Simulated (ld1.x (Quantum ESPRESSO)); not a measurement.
# Plane-wave convergence, RRKJ potential for manganese

manganese, norm-conserving RRKJ (Kleinman–Bylander form), made with ld1.x (Quantum ESPRESSO) 7.5 (LDA (PZ), scalar-relativistic). Core [Ne] 3s2, reference 3p6 3d5 4s2 4p0. Waves: 4s (bound): rc 2.35 bohr; 3p (bound): rc 1.30 bohr; 3d (bound): rc 1.90 bohr. Local part: all-electron potential smoothed inside 2.25 bohr (lloc = -1). Core correction: a·sin(br)/r model core inside 0.95 bohr. rho0 = 0.02.

The pseudo-atom Hamiltonian at the reference potential is diagonalised in spherical Bessel functions j_l(qr) that vanish at 20 bohr, with q² up to the cutoff. All-electron valence levels (Ry): 4s -0.3888, 3p -4.0046, 4p -0.1084, 3d -0.5150.

How do the lowest levels (Ry) of each channel move with the cutoff, and are there ghosts?

```
cutoff (Ry)     s #1     p #1     p #2    p #3     d #1    f #1    f #2  Σ f·Δε (mRy)
          8  -0.3680  -1.3777  -0.0201  0.0733   0.0558  0.1114  0.2355       18658.0
         15  -0.3735  -2.6497  -0.0623  0.0573   0.0540  0.1114  0.2355       11006.0
         30  -0.3887  -3.8066  -0.0910  0.0508  -0.2621  0.1114  0.2355        2453.9
         45  -0.3889  -3.9902  -0.0944  0.0502  -0.5094  0.1114  0.2355         115.4
         70  -0.3889  -4.0046  -0.0947  0.0501  -0.5149  0.1114  0.2355           1.1
        100  -0.3889  -4.0047  -0.0947  0.0501  -0.5150  0.1114  0.2355           0.3
        400  -0.3889  -4.0047  -0.0947  0.0501  -0.5151  0.1114  0.2355           0.0
```

Result: no extra level below or beside the all-electron valence levels (s, p, d, f tested); 10 mRy is reached at 60 Ry and 1 mRy at 80 Ry.

Its largest configuration-test error is +606 meV.

Timing: the run behind this took 1.8 s on one thread (processor not recorded).
